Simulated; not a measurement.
Exchange energies: the exact (Fock) value of the Kohn-Sham orbitals and density-functional approximations, as 100 (|E| - |E exact|)/|E exact|, negative where the magnitude is too small. Species: Ne9+ 1s1; Po+ [Hg] 6p3; Cl2+ [Ne] 3s2 3p3; Pb14+ [Xe] 4f14; Xe3+ [Kr] 4d10 5s2 5p3. Method: non-relativistic Kohn-Sham, LDA (Slater exchange, Perdew-Wang correlation), spin-polarised, spherical densities, point nucleus; computed with a radial shooting solver on a logarithmic mesh with Libxc functionals. Every spin shell is full or empty, so the densities are truly spherical. Functionals are evaluated on that one density, not self-consistently.

| functional | Ne9+ | Po+ | Cl2+ | Pb14+ | Xe3+ |
|---|---|---|---|---|---|
| exact (hartree) | -3.10798 | -372.879 | -26.8455 | -349.363 | -178.066 |
| LDA | -14.21 | -3.74 | -7.85 | -3.82 | -4.72 |
| OPTX | -0.59 | +1.93 | +0.08 | +1.93 | +1.31 |
| SOGGA | -6.53 | -1.79 | -3.49 | -1.80 | -2.22 |
| B86b | -1.11 | -0.03 | +0.08 | +0.02 | -0.01 |
| EV93 | +3.73 | -0.55 | +1.16 | -0.46 | -0.34 |
| TPSS | +0.02 | -0.46 | +0.20 | -0.41 | -0.32 |
| MS2 | +0.02 | -0.69 | +0.08 | -0.66 | -0.61 |
| Tao-Mo | +0.02 | -0.85 | -0.16 | -0.82 | -0.82 |
| MVS | +0.02 | +0.05 | -0.23 | +0.07 | +0.06 |

Run times: 5 timed runs behind this needed 0.04 to 0.27 s of wall time each (median 0.2 s), on one thread (processor not recorded).
